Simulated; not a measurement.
All-electron atom: the titanium ion Ti11+ in [He] 2s1.75 2p6 3s1 4s0.25 (fractional occupations, a model configuration).

All-electron calculation, scalar-relativistic Kohn-Sham, PW91, spin-unpolarised, spherical densities, finite nucleus; Fermi nuclear charge, rms radius 3.5921 fm. Program: a radial shooting solver on a logarithmic mesh with Libxc functionals.

Energy parts (Ry):
total: -1600.04729
kinetic: 1614.77457
electron-nucleus: -3555.48296
Hartree: 408.68817
exchange-correlation: -68.02707

Orbitals (lengths in bohr, moments of r in powers of bohr; r(max) is where P^2 peaks):
orbital,occ.,eigenvalue (Ry),<r^2>,<r>,r(max)
1s,2,-380.3943,0.006502,0.06954,0.04554
2s,1.75,-60.16119,0.1206,0.3198,0.2667
2p,6,-53.60310,0.09868,0.2836,0.2168
3s,1,-20.86040,0.8038,0.8411,0.7804
3p,0,-18.96471,0.8137,0.8409,0.7739
3d,0,-16.32539,0.7252,0.7911,0.6668
4s,0.25,-10.47175,3.002,1.634,1.626

The highest occupied level is 4s at -142.48 eV. The configuration is held as typed, so some empty levels lie below it. The electron density at the nucleus is 8468 e/bohr^3 (large components only). Summed over all electrons, <r^2> = 2.370 bohr^2, which gives a Langevin (diamagnetic) susceptibility term of -1.88 x 10^-6 cm^3/mol.

The run behind this needed 0.13 s (wall time) on one thread (processor not recorded).
